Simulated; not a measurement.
Bk91+, 6 electrons, occupied as [He] 2s2 2p2. Method: non-relativistic Kohn-Sham, LB94 model potential, spin-polarised, spherical densities, point nucleus; open shells are filled with parallel spins first (spin-orbit coupling, left out, can overturn this in heavy ions); relativity is left out, which matters for an element this heavy; computed with a radial shooting solver on a logarithmic mesh with Libxc functionals.

Unscreened Slater integrals over Kohn-Sham orbitals (cm^-1). They are taken over the spin-up orbitals.

integral,value
"F0(2p,2p)",3761200
"F2(2p,2p)",1815000
"F0(2p,2s)",3369900
"G1(2p,2s)",1845800
"F0(2p,1s)",5043400
"G1(2p,1s)",1032200
"F0(2s,2s)",3132700
"F0(2s,1s)",4373800
"G0(2s,1s)",449090
"F0(1s,1s)",1.3241e+07

Derived for the open shells (J is the average intra-shell exchange parameter used in DFT+U). 2p: J = F2/5 = 363000 cm^-1.

The calculation behind this took 0.08 s of wall time on one thread (processor not recorded).
